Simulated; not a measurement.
`C#CC[SiH2][GaH2]` + NH₃ → `[NH2][GaH2]` + `C#CC[SiH3]`  (cleavage of the Ga–Si bond)

Computed with an electronic-structure code on PBE0-D4/def2-TZVP structures; ΔE is electronic, products minus reactants. CCSD(T)/CBS is the MP2 limit (def2-TZVPP, def2-QZVPP) plus CCSD(T) − MP2 in def2-TZVPP, frozen cores. This one scheme is used for every species. DFT in def2-TZVPP. For Ga outer-core shells are correlated without core-valence functions, which leaves a few kJ/mol of doubt a bond. Scalar relativity is left out up to krypton. Each species was taken in one conformer, which may not be the lowest.

```tsv
level	ΔE (kJ/mol)
PBE-D4	-3.4
SCS-MP2/def2-TZVPP	-33.8
```

Question: What does CCSD(T)/CBS give? (An estimate is asked.)

Answer: Computed: -22.8 kJ/mol. The listed levels differ from it by 19.4, -11.0 kJ/mol.

Largest T1 diagnostic among the species: 0.014.

In def2-TZVPP, CCSD(T) changes the Hartree–Fock value by +34.4 kJ/mol (the triples alone add +5.8 kJ/mol) and MP2 changes it by +31.6 kJ/mol. Leaving LDA and LC-ωPBE aside and taking each functional with its dispersion term where it has one, the values, not all of them listed here, spread over 31.3 kJ/mol, from B2PLYP to revPBE-D4. LDA lies +10.4 kJ/mol from PBE without D4.

CCSD(T)/CBS has its own doubt, a few kJ/mol and more with outer-core shells, so smaller differences from it don't rank the levels.

Wall times of runs on species here (4 to 12 atoms): revPBE-D4/def2-TZVPP single point (4 runs), 0.35 to 1.7 s each; PBE-D4/def2-TZVPP single point (4 runs), 0.4 to 2.1 s each; MP2/def2-QZVPP single point (2 runs), 13 to 16 s each; PBE0-D4/def2-TZVP vibrational analysis (4 runs), 7.5 s to 1.9 min each. They ran on 2 to 4 threads of various AMD EPYC processors. The hosts were shared, and the program was a development build.
